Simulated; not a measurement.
`FC1=CCC1(F)F` and `FC1=CCC1F` differ in one atom or group.

PBE0-D4/def2-TZVP geometries, multiplicity 1.

```
                                      property  `FC1=CCC1(F)F`
         HOMO–LUMO gap (B3LYP/def2-TZVPP) / eV            7.15
zero-point energy (PBE0-D4/def2-TZVP) / kJ/mol           168.6
           LUMO energy (B3LYP/def2-TZVPP) / eV           -0.66
             HOMO energy (PBE/def2-TZVPP) / eV           -6.75
            LUMO energy (PBE0/def2-TZVPP) / eV           -0.39
            HOMO energy (PBE0/def2-TZVPP) / eV           -8.03
```

Problem. What does the change do to each property? (An estimate is asked.)

Solution. The program gave:
| property | `FC1=CCC1F` | shift |
| --- | --- | --- |
| HOMO–LUMO gap (B3LYP/def2-TZVPP) / eV | 7.10 | -0.05 |
| zero-point energy (PBE0-D4/def2-TZVP) / kJ/mol | 189.6 | 21.0 |
| LUMO energy (B3LYP/def2-TZVPP) / eV | -0.34 | 0.32 |
| HOMO energy (PBE/def2-TZVPP) / eV | -6.42 | 0.33 |
| LUMO energy (PBE0/def2-TZVPP) / eV | -0.07 | 0.32 |
| HOMO energy (PBE0/def2-TZVPP) / eV | -7.65 | 0.38 |

With PBE0 the HOMO rises by 0.38 eV and the LUMO rises by 0.32 eV, so the gap narrows by about 0.06 eV. PBE moves the HOMO by 0.33 eV and ωB97M-V by 0.38 eV.

B3LYP here is the variant with VWN-RPA as its local correlation; programs differ in this.

Positive LUMOs are unbound, so they and the gaps depend on the basis.

Wall times of runs on species here (10 atoms): PBE0-D4/def2-TZVPP single point (2 runs), 2.1 to 3 s each; B97M-V/def2-TZVPP single point (2 runs), 7.5 to 10 s each; PBE0-D4/def2-TZVP relaxation (2 runs), 21 to 25 s each; PBE0-D4/def2-TZVP vibrational analysis (2 runs), 2 to 2.9 min each. They ran on 4 threads of Arm Neoverse V1 or Arm Neoverse V2. The hosts were shared, and the program was a development build.
